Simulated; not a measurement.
Basis-set extrapolation for `FC[C@@]1(F)O[C@H]1F` (PBE0-D4/def2-TZVP geometry, frozen core). Multiplicity 1, RHF reference.

```
                      def2-TZVPP   def2-QZVPP
                 HF  -488.685818  -488.707070
    MP2 correlation    -1.456336    -1.579228
CCSD(T) correlation    -1.526279      not run
```

Energies in hartree. Use E(X) = E(∞) + A·exp(−7.88·√X) for Hartree–Fock and E(X) = E(∞) + B·X^(−2.97) for correlation, with X = 3 and 4, and add CCSD(T) minus MP2 of the smaller set to the MP2 limit.

Q: What is the CCSD(T) energy at the basis-set limit?

A: HF limit: -488.707070 + (-0.021252) × 0.13774 = -488.71000. MP2 limit: -1.579228 + (-0.122892) × 0.74074 = -1.67026. Higher-order term: -1.526279 − (-1.456336) = -0.06994. Total: -490.45020 hartree, 625.1 kJ/mol below CCSD(T)/def2-TZVPP.

Wall-clock times of runs on this molecule (10 atoms): PBE0-D4/def2-TZVPP single point, 8.1 s; CCSD(T)/def2-TZVPP single point, 7.5 min. They ran on 4 threads of Intel Xeon at 2.5 GHz. The hosts were shared with other jobs. The program was a development build.
